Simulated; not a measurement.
All-electron atom: Fe V in [Ne] 3s1.75 3p6 3d4 4f0.25 (fractional occupations, a model configuration). Method: scalar-relativistic Kohn-Sham, LDA (Slater exchange, Perdew-Wang correlation), spin-unpolarised, spherical densities, finite nucleus; Fermi nuclear charge, rms radius 3.7377 fm; computed with a radial shooting solver on a logarithmic mesh with Libxc functionals.

Local quantities along the radius. ELF = 1/(1 + alpha^2) is the electron localisation function; alpha = (tau - tau_W)/tau_unif compares the Pauli kinetic energy density with that of the uniform gas; r v_xc is r times the local exchange-correlation potential (hartree bohr); -r V(r) is the screened charge that the Kohn-Sham potential presents (atomic units). tau is taken from the large components.

r (bohr)    ELF    alpha    r v_xc  -r V(r)
0.002935  1.000  0.01674  -0.06529    25.73
0.003362  1.000  0.01706  -0.07413    25.69
0.003883  1.000  0.01753  -0.08470    25.64
0.004449  1.000  0.01810  -0.09594    25.59
0.005097  1.000  0.01883   -0.1085    25.53
0.005886  1.000  0.01980   -0.1234    25.45
0.006744  1.000  0.02095   -0.1391    25.37
0.007726  1.000  0.02239   -0.1565    25.28
0.008923  0.999  0.02432   -0.1767    25.17
0.01022   0.999  0.02664   -0.1976    25.05
0.01171   0.999  0.02960   -0.2204    24.91
0.01353   0.999  0.03368   -0.2463    24.75
0.0155    0.999  0.03877   -0.2724    24.57
0.01775   0.998  0.04559   -0.2998    24.36
0.0205    0.997  0.05554   -0.3299    24.12
0.02349   0.995  0.06879   -0.3588    23.86
0.02691   0.992  0.08779   -0.3875    23.57
0.03108   0.986   0.1178   -0.4168    23.23
0.03561   0.975   0.1613   -0.4426    22.88
0.0408    0.950   0.2290   -0.4657    22.48
0.04712   0.894   0.3439   -0.4866    22.02
0.05398   0.789   0.5164   -0.5027    21.55
0.06185   0.625   0.7747   -0.5161    21.03
0.07142   0.437    1.136   -0.5299    20.43
0.08183   0.318    1.464   -0.5467    19.82
0.09375   0.281    1.599   -0.5718    19.17
0.1083    0.329    1.430   -0.6111    18.43
0.124     0.449    1.108   -0.6596    17.70
0.1421    0.604   0.8105   -0.7144    16.92
0.1641    0.735   0.5999   -0.7711    16.07
0.188     0.804   0.4934   -0.8152    15.23
0.2154    0.825   0.4604   -0.8431    14.38
0.2488    0.791   0.5143   -0.8500    13.48
0.285     0.665   0.7096   -0.8349    12.62
0.3266    0.419    1.176   -0.8063    11.76
0.3771    0.207    1.960   -0.7816    10.85
0.4321    0.169    2.217   -0.7900    10.02
0.495     0.280    1.603   -0.8391    9.210
0.5717    0.529   0.9428   -0.9153    8.386
0.655     0.707   0.6439   -0.9817    7.647
0.7504    0.776   0.5367    -1.022    6.970
0.8667    0.779   0.5331    -1.027    6.347
0.9929    0.730   0.6089   -0.9938    5.864
1.138     0.621   0.7814   -0.9270    5.483
1.314     0.432    1.147   -0.8286    5.173
1.505     0.227    1.848   -0.7195    4.946
1.724     0.080    3.389   -0.6058    4.764
1.991     0.016    7.787   -0.4932    4.608
2.282     0.003    19.28   -0.4093    4.497
2.614     0.001    34.47   -0.3638    4.430
3.019     0.001    33.60   -0.3581    4.405
3.459     0.001    28.26   -0.3691    4.400
3.963     0.001    26.80   -0.3744    4.393
4.576     0.001    29.39   -0.3624    4.372
5.243     0.001    36.96   -0.3313    4.335
6.007     0.000    54.17   -0.2827    4.284
6.937     0.000    98.24   -0.2187    4.219
7.948     0.000    211.6   -0.1557    4.156
9.106     0.000    571.0  -0.09916    4.099

On this mesh the ELF has minima near r = 0.094, 0.43 bohr, which separate the shells, and maxima near 0.22 (0.83), 0.87 (0.78).

The run behind this took 0.1 s of wall time on one thread (processor not recorded).
